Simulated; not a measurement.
Reactions of C4H10ClGa (`CC[CH]([GaH2])CCl`).

Isolated molecules relaxed with PBE0-D4/def2-TZVP; ΔE leaves out vibrations. CCSD(T)/CBS is the MP2 limit (def2-TZVPP, def2-QZVPP) plus CCSD(T) − MP2 in def2-TZVPP, frozen cores. This one scheme is used for every species, atoms too. For atomizations the MP2-based limit and the directly extrapolated one differ by several kJ/mol either way, and by 10 to 25 for some Ge, Se and Sn compounds, so smaller differences from it don't rank the levels. Open shells (•) are unrestricted, without spin–orbit coupling. Spin–orbit coupling would lower the free atoms: a little for C, Cl; clearly for Ga. Bonds to Ga are less sure, by a few kJ/mol each and by 10 to 20 or more in all where they break to atoms, as the def2 sets lack core-valence functions. Scalar relativity is left out up to krypton. One conformer a species, not always the lowest. Close contacts that the SMILES don't draw, and that count in the energies: O···Ga 2.22 Å in `C[C](C)([GaH2])CO`.

```
                                                              reaction  CCSD/CBS(def2) (kcal/mol)
                        `CC[CH]([GaH2])CCl` + H₂ → `CCCCCl` + `[GaH3]`                       -8.8
                `CC[CH]([GaH2])CCl` + `C=N` → `C=[N][GaH2]` + `CCCCCl`                      -11.2
                  `CC[CH]([GaH2])CCl` + `BO` → `B[O][GaH2]` + `CCCCCl`                      -19.0
                   `CC[CH]([GaH2])CCl` + HCl → `CCC(Cl)CCl` + `[GaH3]`                        9.0
                 `CC[CH]([GaH2])CCl` + CH₃OH → `C[O][GaH2]` + `CCCCCl`                      -20.3
`CC[CH]([GaH2])CCl` + `[SiH3][SiH3]` → `[SiH3][SiH2][GaH2]` + `CCCCCl`                      -10.0
                        `CC[CH]([GaH2])CCl` → 4 C• + Cl• + Ga• + 10 H•                     1346.1
      `CC[CH]([GaH2])CCl` + `CC(C)CO` → `C[C](C)([GaH2])CO` + `CCCCCl`                       -4.9
```

(1) Give the CCSD(T)/CBS values in the same order. (Estimate.)

Largest T1 diagnostic: 0.017, for `C=[N][GaH2]`.

## Answers

(1) The calculation gave: -6.9, -10.6, -18.0, 9.3, -19.8, -9.4, 1363.8, -5.1 kcal/mol.

Wall-clock times of runs on species here (2 to 17 atoms): PBE0-D4/def2-TZVPP single point (16 runs), 0.05 to 19 s each on 2 to 4 threads, plus one NVIDIA H100 GPU for 3 of the runs; PBE0-D4/def2-TZVP vibrational analysis (13 runs), 0.15 s to 3.8 min each on 2 to 4 threads, plus one NVIDIA H100 GPU for one of the runs. They ran on various AMD EPYC, Arm Neoverse and Intel Xeon processors (where recorded). Some hosts and some GPUs were shared, and the program was a development build.
